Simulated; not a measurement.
Reactions of `O[SiH2][AlH][SiH3]`.

Program: an electronic-structure code. Geometries: PBE0-D4/def2-TZVP. ΔE: electronic, gas phase. CBS: MP2 limit from def2 TZ/QZ plus the TZ coupled-cluster correction, frozen cores. This one scheme is used for every species. DFT in def2-TZVPP. For Ge outer-core shells are correlated without core-valence functions, which leaves a few kJ/mol of doubt a bond. Scalar relativity is left out up to krypton. One conformer a species, not always the lowest. Close contacts that the SMILES don't draw, and that count in the energies: H···Al 1.82 Å in `[AlH2][SiH2][O][AlH][SiH3]`.

| reaction | B2PLYP (kJ/mol) | ωB97X-V (kJ/mol) | PBE-D4 (kJ/mol) | ωB97M-V (kJ/mol) | CCSD(T)/CBS(def2) (kJ/mol) |
| --- | --- | --- | --- | --- | --- |
| `O[SiH2][AlH][SiH3]` + H₂ → `O[SiH2][AlH2]` + SiH₄ | -21 | -17 | 4 | -20 | -13 |
| `O[SiH2][AlH][SiH3]` → `[OH][AlH][SiH3]` + `[SiH2]` | 162 | 181 | 186 | 161 | 170 |
| `O[SiH2][AlH][SiH3]` + `NBO` → `OBN[SiH2]O` + `[AlH2][SiH3]` | -64 | -61 | -41 | -68 | -64 |
| `O[SiH2][AlH][SiH3]` + `[AlH2][SiH2]O[SiH3]` → `[AlH2][SiH2][O][AlH][SiH3]` + `O[SiH2][SiH3]` | -99 | -112 | -138 | -121 | -115 |
| `O[SiH2][AlH][SiH3]` + H₂ → `[AlH2][SiH3]` + silanol | -32 | -27 | -5 | -30 | -24 |
| `O[SiH2][AlH][SiH3]` + `C=[N][Al]1[O][C]1=C` → `C=N[SiH2][AlH][SiH3]` + `C=[C]1[O][Al]1[OH]` | -23 | -23 | -24 | -23 | -25 |
| `O[SiH2][AlH][SiH3]` + `FB1CN1` → `O[SiH2][AlH][F]` + `[SiH3]B1CN1` | -76 | -72 | -61 | -73 | -77 |
| `O[SiH2][AlH][SiH3]` + `[CH3][Ge]([NH2])([F])[F]` → `[NH2][AlH][SiH2]O` + `[CH3][Ge]([F])([F])[SiH3]` | -84 | -78 | -79 | -83 | -79 |
| `O[SiH2][AlH][SiH3]` + `C=N` → `C=N[SiH2][AlH][SiH3]` + H₂O | 43 | 43 | 35 | 42 | 39 |
| `O[SiH2][AlH][SiH3]` + `OBF` → `FBO[SiH3]` + `O[SiH2][AlH2]` | -82 | -77 | -47 | -81 | -77 |

Largest T1 diagnostic: 0.017, for `C=[N][Al]1[O][C]1=C`.

Wall-clock times of runs on species here (2 to 13 atoms): PBE-D4/def2-TZVPP single point (26 runs), 0.1 to 4.7 s each on 2 to 4 threads; B97M-V/def2-TZVPP single point (22 runs), 0.15 to 17 s each on 2 to 4 threads; PBE0-D4/def2-TZVP relaxation (26 runs), 0.15 s to 4 min each on 2 to 4 threads, plus one NVIDIA H100 GPU for one of the runs; PBE0-D4/def2-TZVP vibrational analysis (22 runs), 0.15 s to 5 min each on 2 to 4 threads. They ran on various AMD EPYC, Arm Neoverse and Intel Xeon processors (where recorded). Some hosts and some GPUs were shared with other jobs. The program was a development build.
